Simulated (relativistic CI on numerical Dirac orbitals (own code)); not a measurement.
Sensitivity of the levels of Bh47+ to α and to the nuclear radius

Computed by Dirac-Coulomb-Breit CI, orbitals from a KLI potential per configuration, derivatives by finite differences, unscaled Slater integrals, QED left out (own radial code, finite nucleus).

CI space (outside the closed core [Kr]): 4d10 4f14, 4d10 4f13 5s, 4d10 4f12 5s2, 4d10 4f13 5p, 4d10 4f12 5s 5p, 4d9 4f14 5s, 4d10 4f13 5d, 4d10 4f12 5p2. Levels of other configurations are missing.

With x = (α/α₀)² − 1 an excitation energy changes as ω = ω₀ + qx; K = 2q/ω₀ is the relative enhancement. Terms are leading LS components, so labels can repeat. The field-shift factor is F = δν/δ⟨r²⟩ for the transition from the lowest level.

Lowest level 4d10 4f14 1S_0.

```csv
Level,ω₀ (cm⁻¹),q (cm⁻¹),K,F (GHz/fm²)
4d10 4f13 5s 3F°_4,2797539,-3.848e+06,-2.75,20900
4d10 4f13 5s 1F°_3,2807511,-3.841e+06,-2.74,20900
4d10 4f13 5s 3F°_2,3031522,-3.634e+06,-2.4,21000
4d10 4f13 5s 3F°_3,3038742,-3.63e+06,-2.39,20900
4d10 4f13 5p 3D_3,3635806,-3.611e+06,-1.99,4220
4d10 4f13 5p 3G_4,3643139,-3.608e+06,-1.98,4200
4d10 4f13 5p 3G_3,3871005,-3.398e+06,-1.76,4270
4d10 4f13 5p 3F_2,3884501,-3.388e+06,-1.74,4270
4d10 4f13 5p 3G_5,5316002,-855800,-0.322,463
4d10 4f13 5p 1D_2,5316730,-862000,-0.324,530
4d10 4f13 5p 1F_3,5332375,-860000,-0.323,501
4d10 4f13 5p 3F_4,5349706,-853300,-0.319,464
4d10 4f13 5p 3D_1,5531567,-645000,-0.233,566
```

At this charge energies of transitions that change n are usually good to better than 1 %, and those within a shell (Δn = 0) to a few per cent.
